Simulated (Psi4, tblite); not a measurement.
Approach curve of the dimer CH4 ··· CHF3 (SMILES C and FC(F)F). Monomers: optimised at B3LYP-D3(BJ) (def2-TZVP), held rigid. Orientation: a random orientation, not optimised. Only R, the distance of the centres of mass, is varied, so the lowest point isn't the relaxed dimer.

Geometry at R = 4.35 Å (first 5 atoms: monomer A):
```
10

C      0.0000     0.0000     0.0000
H      0.9347    -0.5591    -0.0043
H      0.1635     0.9839    -0.4375
H     -0.3512     0.1122     1.0248
H     -0.7470    -0.5370    -0.5830
F     -4.6198     0.9630     1.3862
C     -4.2977    -0.2690     0.9686
F     -4.7193    -1.1522     1.8841
F     -2.9630    -0.3528     0.8793
H     -4.7575    -0.4745     0.0017
```

- B3LYP-D3(BJ)/def2-TZVP, counterpoise-corrected (Psi4)
- PBE-D3(BJ)/def2-TZVP, counterpoise-corrected (Psi4)
- GFN2-xTB (tblite)
- SAPT0/jun-cc-pVDZ, frozen core (Psi4)

Interaction energies in kJ/mol:

| R / Å | B3LYP-D3(BJ)/def2-TZVP | PBE-D3(BJ)/def2-TZVP | GFN2-xTB |
|---|---|---|---|
| 3.74 | 27.06 | 26.27 | 28.35 |
| 3.96 | 9.93 | 9.34 | 10.00 |
| 4.11 | 4.43 | 3.80 | 4.27 |
| 4.35 | 0.55 | -0.19 | 0.36 |
| 4.58 | -0.58 | -1.38 | -0.77 |
| 4.78 | -0.76 | -1.56 | -1.00 |
| 5.03 | -0.67 | -1.37 | -0.97 |
| 5.37 | -0.45 | -0.94 | -0.77 |
| 5.89 | -0.25 | -0.46 | -0.48 |
| 6.54 | -0.14 | -0.18 | -0.26 |
| 7.58 | -0.06 | -0.06 | -0.11 |
| 8.86 | -0.02 | -0.02 | -0.05 |

**Question.** Estimate the SAPT0/jun-cc-pVDZ values at these points.

**Answer.** 3.74: 28.70; 3.96: 11.52; 4.11: 5.87; 4.35: 1.62; 4.58: 0.14; 4.78: -0.31; 5.03: -0.43; 5.37: -0.36; 5.89: -0.21; 6.54: -0.10; 7.58: -0.04; 8.86: -0.01 (kJ/mol).
